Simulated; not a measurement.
Program: an electronic-structure code.

Input file:

```yaml
crystal:
  periodic: [false, false, false]
  atoms:
    - { symbol: C, position_ang: [-0.653323, 0.406894, 1.300037] }
    - { symbol: C, position_ang: [0.094768, -0.14083, 0.103694] }
    - { symbol: Si, position_ang: [1.220266, -1.611292, 0.284657] }
    - { symbol: C, position_ang: [-0.028511, 0.456573, -1.120924] }
    - { symbol: "N", position_ang: [-0.757918, 1.592663, -1.395004] }
    - { symbol: H, position_ang: [-1.724863, 0.612611, 1.065731] }
    - { symbol: H, position_ang: [-0.652866, -0.296257, 2.157596] }
    - { symbol: H, position_ang: [-0.216041, 1.362757, 1.67085] }
    - { symbol: H, position_ang: [0.489036, -2.817169, 0.83003] }
    - { symbol: H, position_ang: [2.365102, -1.361194, 1.24101] }
    - { symbol: H, position_ang: [1.80186, -1.969739, -1.060155] }
    - { symbol: H, position_ang: [0.516125, 0.057949, -1.994364] }
    - { symbol: H, position_ang: [-1.038022, 1.764662, -2.359579] }
    - { symbol: H, position_ang: [-1.428311, 1.913072, -0.69468] }
basis:
  gaussian: { orbitals: def2-SVP }
hamiltonian:
  xc: pbe
  dispersion: d4
neb:
  order_check: false
  images: 9
  f_tol: 0.03
  max_iterations: 6
  final_atoms:
    - { symbol: C, position_ang: [-0.56430715, 0.38913884, 1.2140798] }
    - { symbol: C, position_ang: [0.16872284, -0.24046865, 0.04276298] }
    - { symbol: Si, position_ang: [1.26800062, -1.71918502, 0.41200994] }
    - { symbol: C, position_ang: [0.19286776, 0.07980911, -1.28269098] }
    - { symbol: "N", position_ang: [-0.7291477, 1.33658848, -1.57362807] }
    - { symbol: H, position_ang: [-1.21440278, 1.25749045, 0.95271738] }
    - { symbol: H, position_ang: [-1.2243635, -0.34631458, 1.72283704] }
    - { symbol: H, position_ang: [0.14482546, 0.75652266, 1.98765027] }
    - { symbol: H, position_ang: [0.4839694, -2.81746364, 1.102456] }
    - { symbol: H, position_ang: [2.36876938, -1.34816813, 1.38521222] }
    - { symbol: H, position_ang: [1.89256425, -2.28130847, -0.83079364] }
    - { symbol: H, position_ang: [-0.13050211, 2.05248801, -2.01315295] }
    - { symbol: H, position_ang: [-1.40532157, 1.05452262, -2.29971547] }
    - { symbol: H, position_ang: [-1.26437289, 1.79704831, -0.79084552] }
  initial_path:
    images:
      - { positions_ang: [[-0.653323, 0.406894, 1.300037], [0.094768, -0.14083, 0.103694], [1.220266, -1.611292, 0.284657], [-0.028511, 0.456573, -1.120924], [-0.757918, 1.592663, -1.395004], [-1.724863, 0.612611, 1.065731], [-0.652866, -0.296257, 2.157596], [-0.216041, 1.362757, 1.67085], [0.489036, -2.817169, 0.83003], [2.365102, -1.361194, 1.24101], [1.80186, -1.969739, -1.060155], [0.516125, 0.057949, -1.994364], [-1.038022, 1.764662, -2.359579], [-1.428311, 1.913072, -0.69468]] }
      - { positions_ang: [[-0.62611095, 0.38765736, 1.30797761], [0.09620291, -0.14621635, 0.09938928], [1.21636453, -1.61564917, 0.30043003], [-0.01629344, 0.43794725, -1.12707831], [-0.76942832, 1.55600282, -1.42525446], [-1.61115607, 0.74474398, 1.08038687], [-0.76582884, -0.31564258, 2.07573432], [-0.13000258, 1.21746784, 1.75319072], [0.48359386, -2.79531936, 0.87552276], [2.36143026, -1.336231, 1.25322268], [1.79718988, -1.99962102, -1.0264308], [0.48204163, 0.28397265, -2.02223283], [-1.07104748, 1.68827173, -2.38836187], [-1.45965339, 1.86331588, -0.727597]] }
      - { positions_ang: [[-0.59889891, 0.36842072, 1.31591822], [0.09763782, -0.15160271, 0.09508456], [1.21246306, -1.62000635, 0.31620307], [-0.00407588, 0.4193215, -1.13323262], [-0.78093863, 1.51934264, -1.45550492], [-1.49744913, 0.87687695, 1.09504274], [-0.87879168, -0.33502816, 1.99387264], [-0.04396416, 1.07217867, 1.83553144], [0.47815172, -2.77346972, 0.92101553], [2.35775853, -1.31126801, 1.26543536], [1.79251975, -2.02950305, -0.9927066], [0.44795826, 0.50999629, -2.05010167], [-1.10407296, 1.61188146, -2.41714473], [-1.49099578, 1.81355976, -0.760514]] }
      - { positions_ang: [[-0.57168686, 0.34918408, 1.32385883], [0.09907273, -0.15698906, 0.09077984], [1.20856159, -1.62436352, 0.3319761], [0.00814167, 0.40069575, -1.13938693], [-0.79244895, 1.48268246, -1.48575538], [-1.3837422, 1.00900993, 1.1096986], [-0.99175453, -0.35441374, 1.91201095], [0.04207427, 0.92688951, 1.91787215], [0.47270958, -2.75162009, 0.96650829], [2.35408679, -1.28630501, 1.27764804], [1.78784963, -2.05938507, -0.9589824], [0.41387489, 0.73601994, -2.0779705], [-1.13709844, 1.5354912, -2.4459276], [-1.52233818, 1.76380364, -0.79343099]] }
      - { positions_ang: [[-0.54447481, 0.32994744, 1.33179944], [0.10050764, -0.16237542, 0.08647511], [1.20466012, -1.6287207, 0.34774913], [0.02035923, 0.38206999, -1.14554124], [-0.80395927, 1.44602229, -1.51600584], [-1.27003526, 1.1411429, 1.12435447], [-1.10471737, -0.37379933, 1.83014927], [0.12811269, 0.78160035, 2.00021287], [0.46726744, -2.72977045, 1.01200106], [2.35041505, -1.26134202, 1.28986072], [1.78317951, -2.0892671, -0.92525821], [0.37979152, 0.96204358, -2.10583933], [-1.17012392, 1.45910093, -2.47471047], [-1.55368057, 1.71404752, -0.82634799]] }
      - { positions_ang: [[-0.51726277, 0.3107108, 1.33974005], [0.10194255, -0.16776177, 0.08217039], [1.20075865, -1.63307787, 0.36352217], [0.03257679, 0.36344424, -1.15169555], [-0.81546958, 1.40936211, -1.5462563], [-1.15632833, 1.27327588, 1.13901034], [-1.21768021, -0.39318491, 1.74828759], [0.21415111, 0.63631118, 2.08255359], [0.46182529, -2.70792081, 1.05749382], [2.34674332, -1.23637902, 1.3020734], [1.77850938, -2.11914912, -0.89153401], [0.34570815, 1.18806723, -2.13370817], [-1.2031494, 1.38271066, -2.50349333], [-1.58502296, 1.66429141, -0.85926499]] }
      - { positions_ang: [[-0.52667164, 0.32639641, 1.314608], [0.11529861, -0.18230315, 0.07428891], [1.21420704, -1.6502993, 0.37321972], [0.06463499, 0.30671722, -1.17789464], [-0.79820521, 1.39480738, -1.55173066], [-1.16794322, 1.27011879, 1.10175175], [-1.21901687, -0.38381084, 1.74319748], [0.20028598, 0.66035348, 2.06357292], [0.46625411, -2.72982938, 1.06648626], [2.35114853, -1.25873684, 1.31870117], [1.80132036, -2.15158099, -0.87938593], [0.2504661, 1.36095138, -2.10959712], [-1.24358383, 1.31707305, -2.46273776], [-1.52089295, 1.69084279, -0.8455811]] }
      - { positions_ang: [[-0.53608052, 0.34208202, 1.28947595], [0.12865467, -0.19684452, 0.06640743], [1.22765544, -1.66752073, 0.38291728], [0.09669318, 0.24999019, -1.20409372], [-0.78094083, 1.38025266, -1.55720501], [-1.17955811, 1.26696171, 1.06449315], [-1.22035353, -0.37443678, 1.73810737], [0.18642085, 0.68439578, 2.04459226], [0.47068293, -2.75173794, 1.07547869], [2.35555374, -1.28109467, 1.33532893], [1.82413133, -2.18401286, -0.86723786], [0.15522405, 1.53383554, -2.08548608], [-1.28401827, 1.25143545, -2.42198219], [-1.45676293, 1.71739417, -0.8318972]] }
      - { positions_ang: [[-0.5454894, 0.35776763, 1.2643439], [0.14201072, -0.2113859, 0.05852594], [1.24110383, -1.68474216, 0.39261483], [0.12875137, 0.19326317, -1.23029281], [-0.76367646, 1.36569793, -1.56267936], [-1.191173, 1.26380462, 1.02723456], [-1.22169018, -0.36506271, 1.73301726], [0.17255572, 0.70843807, 2.0256116], [0.47511175, -2.77364651, 1.08447113], [2.35995895, -1.30345249, 1.35195669], [1.8469423, -2.21644473, -0.85508978], [0.059982, 1.7067197, -2.06137504], [-1.3244527, 1.18579784, -2.38122661], [-1.39263292, 1.74394555, -0.81821331]] }
      - { positions_ang: [[-0.55489827, 0.37345323, 1.23921185], [0.15536678, -0.22592728, 0.05064446], [1.25455222, -1.70196359, 0.40231239], [0.16080957, 0.13653614, -1.25649189], [-0.74641208, 1.35114321, -1.56815372], [-1.20278789, 1.26064754, 0.98997597], [-1.22302684, -0.35568865, 1.72792715], [0.15869059, 0.73248037, 2.00663093], [0.47954058, -2.79555507, 1.09346356], [2.36436417, -1.32581031, 1.36858446], [1.86975327, -2.2488766, -0.84294171], [-0.03526006, 1.87960385, -2.03726399], [-1.36488713, 1.12016023, -2.34047104], [-1.32850291, 1.77049693, -0.80452941]] }
      - { positions_ang: [[-0.56430715, 0.38913884, 1.2140798], [0.16872284, -0.24046865, 0.04276298], [1.26800062, -1.71918502, 0.41200994], [0.19286776, 0.07980911, -1.28269098], [-0.7291477, 1.33658848, -1.57362807], [-1.21440278, 1.25749045, 0.95271738], [-1.2243635, -0.34631458, 1.72283704], [0.14482546, 0.75652266, 1.98765027], [0.4839694, -2.81746364, 1.102456], [2.36876938, -1.34816813, 1.38521222], [1.89256425, -2.28130847, -0.83079364], [-0.13050211, 2.05248801, -2.01315295], [-1.40532157, 1.05452262, -2.29971547], [-1.26437289, 1.79704831, -0.79084552]] }
  spring: -5.0
```

Command:

```bash
$ dft run input.yaml --threads 2 --pin off --max-ram 3072MiB --backend cpu --events-out ev --progress --plain --runs-dir out
```

Q: Does this input run?

A: The input was rejected before any iteration.

```
Error: invalid value for `neb.spring`: must be finite and > 0; got -5 eV/Å²
```

Timing: the PBE-D4/def2-SVP path search behind this (14 atoms in its input) lasted 0.02 s of wall time on 2 threads of Intel Xeon 6975P-C (Granite Rapids). The host was shared with other jobs. The program was a development build.
